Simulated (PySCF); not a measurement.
C₅H₇O₂ (SMILES CC(=O)[C]=C(C)O), doublet, geometry from GFN2-xTB.

The PySCF input:
```python
from pyscf import gto, scf, dft

mol = gto.Mole()
mol.atom = '''
    C     2.11195230   -0.19220999   -0.82161277
    C     1.28119400    0.65807438    0.15110985
    O     1.80542757    1.47204699    0.89106210
    C    -0.07655084    0.38190941    0.01108749
    C    -1.14627151   -0.36861064    0.01829387
    C    -2.49271156    0.18424664   -0.36611982
    O    -1.11681300   -1.69078770    0.38266602
    H     3.15119605   -0.15348813   -0.50757084
    H     1.76057030   -1.21966291   -0.83790715
    H     2.01385765    0.23244421   -1.81839747
    H    -3.18779314    0.08752871    0.46837660
    H    -2.88771804   -0.36850187   -1.21952108
    H    -2.40922365    1.23280725   -0.63296863
    H    -2.01547985   -2.04166028    0.40161198
'''
mol.basis = 'cc-pvdz'
mol.spin = 1
mol.verbose = 3
mol.build()

mf = dft.UKS(mol)
mf.xc = 'lda,vwn'
mf.kernel()
```

Predict the <S^2> from PySCF with SVWN5/cc-pVDZ.

0.756

What is the computed number of basis functions (SVWN5/cc-pVDZ)?

133

Give the nuclear repulsion energy at the level SVWN5/cc-pVDZ.

277.9016 Eh

Give the Mulliken (on the basis functions themselves) charges in atom order at the level SVWN5/cc-pVDZ.

C1 -0.13, C2 -0.08, O3 -0.14, C4 0.07, C5 -0.14, C6 -0.11, O7 -0.14, H8 0.07, H9 0.08, H10 0.09, H11 0.09, H12 0.09, H13 0.09, H14 0.16

What total energy does SVWN5/cc-pVDZ give?

-342.217746 Ha

Estimate the HOMO energy that SVWN5/cc-pVDZ returns for this input.

-5.23 eV

These values belong to the state on which the SCF converged, which isn't shown to be the lowest.
